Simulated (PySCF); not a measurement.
Isomers C₅H₁₂OSi:

A. SMILES CC[C@H]1C[Si@H](O)C1
B. `InChI=1S/C5H12OSi/c1-4(2)5(7)3-6/h3-5H,1-2,7H3/t5-/m1/s1`
C. `C[C@H]1[C@@H](OC)[C@@H]1[SiH3]`
D. SMILES C=CO[SiH2]C(C)C

Spectrum 1. 1H NMR (400 MHz, computed): δ 9.92 (d, 1H), 3.92 (d, 3H), 2.10 (m, 1H), 1.88 (m, 1H), 1.07 (d, 3H), 1.05 (d, 3H). 13C{1H} NMR (computed): δ 208.7 (CH), 52.8 (CH), 31.3 (CH), 27.8 (CH3), 23.8 (CH3).

Spectrum 2. 1H NMR (400 MHz, computed): δ 3.83 (d, 3H), 3.50 (s, 3H), 2.92 (m, 1H), 1.30 (d, 3H), 0.77 (m, 1H), -0.67 (m, 1H). 13C{1H} NMR (computed): δ 66.6 (CH), 60.6 (CH3), 21.1 (CH), 15.1 (CH3), 6.0 (CH).

Spectrum 3. 1H NMR (400 MHz, computed): δ 5.29 (m, 1H), 1.87 (m, 1H), 1.77 (m, 2H), 1.50 (br s, 1H), 1.33 (m, 2H), 1.13 (m, 2H), 0.92 (t, 3H). 13C{1H} NMR (computed): δ 38.7 (CH2), 33.0 (CH), 31.6 (CH2), 15.1 (CH3).

Spectrum 4. 1H NMR (400 MHz, computed): δ 6.56 (m, 1H), 4.87 (m, 1H), 4.75 (d, 2H), 4.51 (m, 1H), 1.27 (m, 1H), 1.11 (m, 6H). 13C{1H} NMR (computed): δ 152.9 (CH), 100.6 (CH2), 18.5 (CH3), 17.8 (CH).

One computed conformer, one averaged value for each set of equivalent atoms, relativity neglected, isolated molecule. GIAO PBE0/pcSseg-1 shieldings; coordinates at the GFN2-xTB level; PySCF.

Scale: 1H (σref 31.72), 13C (σref 186.93) vs TMS (reference shieldings calculated alike). Where no couplings were computed, multiplicities follow the n + 1 count of equivalent neighbours, and m marks all less simple cases (inequivalent or close neighbours, rings, F or P nearby). Shifts are as computed. Against solution values, carbons near 30 ppm lie about +3 ppm off and those near 130 ppm about +5 ppm. Of 1211 compounds with measured shifts, 218 miss one by over three times the rms of a fit or turn the order of signals round; such compounds aren't used in these exercises. OH and NH positions are gas-phase values without hydrogen bonding to other molecules.

Match each spectrum to its structure.

## Answers

1–B, 2–C, 3–A, 4–D.

- Spectrum 1 (B): 5 13C signals; δC 208.7 is an aldehyde carbonyl carbon; δC 52.8 is an sp3 CH bonded to Si, α to a carbonyl.
- Spectrum 2 (C): 5 13C signals; δC 66.6 is a three-membered-ring carbon; δC 60.6 is a methyl carbon bonded to O.
- Spectrum 3 (A): 4 13C signals; δC 38.7 is an sp3 CH2; δC 33.0 is an sp3 CH in a ring.
- Spectrum 4 (D): 4 13C signals; δC 152.9 is an alkene carbon bearing oxygen; δC 100.6 is a β carbon of an enol-ether or enamine type C=C.

Run times: 4 timed runs behind this (PBE0/pcSseg-1 NMR shielding; inputs of 19 atoms) took 28 to 57 s of wall time each, on one thread of various Arm Neoverse processors. The hosts were shared with other jobs.
